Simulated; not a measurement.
`[CH3][SnH2][SiH3]` + `NC(O)O[SiH3]` → `[CH3][SnH2][SiH2]N` + `OCO[SiH3]`  (redistribution)

Program: an electronic-structure code. Geometries: PBE0-D4/def2-TZVP. ΔE: electronic, gas phase. CCSD(T)/CBS is the MP2 limit (def2-TZVPP, def2-QZVPP) plus CCSD(T) − MP2 in def2-TZVPP, frozen cores. Functionals use def2-TZVPP. B3LYP here is the variant with VWN-RPA as its local correlation; programs differ in this. Elements past krypton have def2 core potentials. For Sn outer-core shells are correlated without core-valence functions, which leaves a few kJ/mol of doubt a bond. One conformer a species, not always the lowest.

| level | ΔE (kJ/mol) | difference from CCSD(T)/CBS |
| --- | --- | --- |
| PBE-D4 | -46.8 | 5.5 |
| r2SCAN-D4 | -48.3 | 4.0 |
| PBE0-D4 | -46.5 | 5.8 |
| B3LYP-D4 | -52.9 | -0.6 |
| ωB97X-V | -45.2 | 7.1 |
| ωB97M-V | -47.5 | 4.8 |
| B2PLYP | -53.6 | -1.3 |
| PBE | -47.8 | 4.5 |
| r2SCAN | -48.4 | 3.9 |
| PBE0 | -47.1 | 5.2 |
| B3LYP | -54.5 | -2.2 |
| HF/def2-TZVPP | -51.9 | 0.4 |
| MP2/def2-TZVPP | -52.3 | 0.0 |
| SCS-MP2/def2-TZVPP | -52.7 | -0.4 |
| CCSD/def2-TZVPP | -48.1 | 4.2 |
| CCSD(T)/def2-TZVPP | -46.8 | 5.5 |
| HF/def2-QZVPP | -53.9 | -1.6 |
| MP2/def2-QZVPP | -56.2 | -3.9 |
| SCS-MP2/def2-QZVPP | -56.5 | -4.2 |
| HF/CBS(def2) | -54.1 | -1.8 |
| MP2/CBS(def2) | -57.8 | -5.5 |
| CCSD/CBS(def2) | -53.6 | -1.3 |
| CCSD(T)/CBS | -52.3 | 0 |

Largest T1 diagnostic among the species: 0.012.

CCSD(T)/CBS has its own doubt, a few kJ/mol and more with outer-core shells, so smaller differences from it don't rank the levels.

Wall times of runs on species here (10 to 13 atoms): PBE-D4/def2-TZVPP single point (4 runs), 2.1 to 3.4 s each; r2SCAN-D4/def2-TZVPP single point (4 runs), 4.1 to 7 s each; MP2/def2-QZVPP single point (4 runs), 18 to 30 s each; CCSD(T)/def2-TZVPP single point (4 runs), 2.1 to 6.3 min each. They ran on 2 to 4 threads of Arm Neoverse V1 or Arm Neoverse V2 (where recorded). Some hosts were shared, so the times are rough. The program was a development build.
